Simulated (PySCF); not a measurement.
Two probes of the same atoms: core binding energy and nuclear shielding

C3H3NSe.
SMILES with atom numbers: `[cH:1]1[cH:2][n:3][se:4][cH:5]1`

Binding energies: PySCF 2.14.0, delta-SCF UKS SCAN, pcX-2 on the ionised atom, pcseg-1 elsewhere, spin-free X2C. Shieldings: GIAO KT2/pcSseg-2, non-relativistic, same geometry.

```json
{"atom": "C1", "C 1s (eV)": "290.75"}
{"atom": "C2", "C 1s (eV)": "291.49"}
{"atom": "C5", "C 1s (eV)": "291.13"}
```

Question: What are the absolute isotropic shieldings of these atoms?

Answer: 
```tsv
atom	environment	C 1s (eV)	isotropic shielding (ppm)
C1	aromatic CH carbon	290.75	60.1
C5	aromatic CH carbon	291.13	28.9
C2	aromatic CH next to a ring nitrogen	291.49	25.8
```

Question: Among the listed atoms, is the one with the highest binding energy also the least shielded?

Answer: Yes: C2 has both (291.49 eV, 25.8 ppm).

By binding energy: C1 < C5 < C2. By shielding: C2 < C5 < C1.

Isolated species at its PBE0-D3(BJ)/def2-SVP geometry, gas phase.

Of two timed runs behind this (inputs of 8 atoms), the shorter took 39 s of wall time and the longer 54 s, on one thread (processor not recorded). Among them: KT2/pcSseg-2 NMR shielding, 54 s.
